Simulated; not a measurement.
A set of 12 reactions (group exchange), with CCSD(T)/CBS values in kJ/mol:

```json
{"reaction": "`C[SiH2]NCF` + BH₃ → `BCN[SiH2]C` + H–F", "ΔE": "-56.4"}
{"reaction": "`[NH2][Sc]([O][SiH3])[O][SiH3]` + CH₄ → `[CH3][Sc]([NH2])[O][SiH3]` + `O[SiH3]`", "ΔE": "229.5"}
{"reaction": "`C[O][AlH][CH2]Cl` + `[AlH2][CH2][SiH3]` → `[SiH3][CH2][AlH][CH2]Cl` + `C[O][AlH2]`", "ΔE": "-9.8"}
{"reaction": "`[CH3][In]([NH2])[NH2]` + `CCC` → `C[CH](C)[In]([NH2])[NH2]` + CH₄", "ΔE": "9.0"}
{"reaction": "`B[C@@H]1C[Si@@H]1F` + `O=CCO` → `BC(=O)CO` + `F[SiH]1CC1`", "ΔE": "49.8"}
{"reaction": "`OB(O)Br` + `CCF` → `OB(F)Br` + `CCO`", "ΔE": "-2.7"}
{"reaction": "`CC#C[O][GeH3]` + `[NH2][GeH3]` → `CC#[C][GeH2][NH2]` + `[OH][GeH3]`", "ΔE": "-118.8"}
{"reaction": "`C#CBF` + CH₃OH → `OCBF` + `C#C`", "ΔE": "43.4"}
{"reaction": "`C[Te]C=N` + `OBO` → `C[Te]B(O)O` + `C=N`", "ΔE": "-56.0"}
{"reaction": "`C=NP[SiH3]` + `F[SiH3]` → `F[SiH2]P[SiH3]` + `C=N`", "ΔE": "-59.2"}
{"reaction": "`B[SiH](B)[SiH2]C` + `CF` → `B[SiH](B)CF` + `C[SiH3]`", "ΔE": "43.6"}
{"reaction": "`C#C[SiH](C)Cl` + `N=CS` → `C#CC(=N)S` + `C[SiH2]Cl`", "ΔE": "59.7"}
```

Isolated molecules relaxed with PBE0-D4/def2-TZVP; ΔE leaves out vibrations. CCSD(T)/CBS is the MP2 limit (def2-TZVPP, def2-QZVPP) plus CCSD(T) − MP2 in def2-TZVPP, frozen cores. This one scheme is used for every species. Functionals use def2-TZVPP. B3LYP here is the variant with VWN-RPA as its local correlation; programs differ in this. Elements past krypton have def2 core potentials. For Br, Ge, In, Sc, Te outer-core shells are correlated without core-valence functions, which leaves a few kJ/mol of doubt a bond. Scalar relativity is left out up to krypton. One conformer a species, not always the lowest. Close contacts that the SMILES don't draw, and that count in the energies: Cl···Al 2.55 Å in `C[O][AlH][CH2]Cl`; Cl···Al 2.48 Å in `[SiH3][CH2][AlH][CH2]Cl`; O···B 1.73 Å in `BC(=O)CO`.

(1) Give the mean, mean absolute and largest difference (level minus CCSD(T)/CBS, kJ/mol) for: PBE-D4, r2SCAN-D4, PBE0-D4, B3LYP-D4, ωB97M-V, B2PLYP, PBE, r2SCAN, PBE0, MP2/def2-TZVPP, SCS-MP2/def2-TZVPP, HF/def2-QZVPP, MP2/def2-QZVPP, HF/CBS(def2). (An estimate is asked.)

The largest T1 diagnostic in the set is 0.015, for `B[SiH](B)[SiH2]C` (customary mark 0.02).

CCSD(T)/CBS is a level of theory with its own doubt, and the functionals carry their triple-zeta basis error, so these figures describe this set and don't rank the functionals.

## Answers

(1) The program gave:
```tsv
level	mean	mean absolute	largest
PBE-D4	2.7	6.6	24.1
r2SCAN-D4	3.4	4.8	15.2
PBE0-D4	1.8	4.9	19.4
B3LYP-D4	4.7	5.8	19.3
ωB97M-V	1.0	4.1	11.4
B2PLYP	3.9	5.5	12.0
PBE	3.0	7.3	24.3
r2SCAN	3.5	4.9	15.3
PBE0	2.1	5.5	19.6
MP2/def2-TZVPP	0.3	2.3	-6.3
SCS-MP2/def2-TZVPP	1.7	4.0	9.7
HF/def2-QZVPP	6.6	11.7	29.2
MP2/def2-QZVPP	-0.1	2.7	-6.0
HF/CBS(def2)	6.7	11.8	29.1
```

Wall-clock times of runs on species here (2 to 17 atoms): PBE-D4/def2-TZVPP single point (46 runs), 0.2 to 24 s each on 2 to 4 threads, plus one NVIDIA H100 GPU for 3 of the runs; r2SCAN-D4/def2-TZVPP single point (46 runs), 0.5 to 77 s each on 2 to 4 threads, plus one NVIDIA H100 GPU for 3 of the runs; PBE0-D4/def2-TZVP relaxation (46 runs), 0.76 s to 2.6 min each on 2 to 4 threads, plus one NVIDIA H100 GPU for 3 of the runs; PBE0-D4/def2-TZVP vibrational analysis (32 runs), 1.2 s to 5.7 min each on 2 to 4 threads, plus one NVIDIA H100 GPU for 2 of the runs. They ran on various AMD EPYC, Arm Neoverse and Intel Xeon processors (where recorded). Some hosts and some GPUs were shared, and the program was a development build.
